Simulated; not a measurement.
Consider the formal exchange of groups at the Si–H bond: `NC[SiH3]` + `CNC=N` → `CN[SiH2]CN` + `C=N`.

Gas-phase electronic energies from the program, PBE0-D4/def2-TZVP geometries. CCSD(T)/CBS adds triple-zeta CCSD(T) − MP2 to the extrapolated MP2 energy (def2 sets, frozen cores). This one scheme is used for every species. One conformer a species, not always the lowest.

```json
{"species": "`NC[SiH3]`", "SCS-MP2/def2-QZVPP energy (Eh)": "-385.95093"}
{"species": "`CNC=N`", "SCS-MP2/def2-QZVPP energy (Eh)": "-188.99695"}
{"species": "`CN[SiH2]CN`", "SCS-MP2/def2-QZVPP energy (Eh)": "-480.48948"}
{"species": "`C=N`", "SCS-MP2/def2-QZVPP energy (Eh)": "-94.47358"}
```

Task: Work out ΔE.

Result: ΔE = (-480.48948) + (-94.47358) − (-385.95093) − (-188.99695) = -0.01518 Eh = -9.5 kcal/mol. CCSD(T)/CBS gives -9.3 kcal/mol.

Largest T1 diagnostic among the species: 0.013.

The D4 term adds −1.3 kcal/mol with B3LYP and −0.8 kcal/mol with PBE0; it sums over pairs of atoms, weighted by their polarisabilities, and B3LYP, whose exchange is more repulsive, gets the larger term. From PBE to PBE0 (25 % exact exchange), in def2-TZVPP and without D4, ΔE moves by −1.4 kcal/mol.

B3LYP here is the variant with VWN-RPA as its local correlation; programs differ in this.

Wall-clock times of runs on species here (5 to 15 atoms): PBE0-D4/def2-TZVPP single point (4 runs), 0.8 to 4.8 s each on 2 to 4 threads; PBE0-D4/def2-TZVP vibrational analysis (3 runs), 11 s to 1.7 min each on 2 threads. They ran on Arm Neoverse V1 or Arm Neoverse V2 (where recorded). Some hosts were shared with other jobs. The program was a development build.
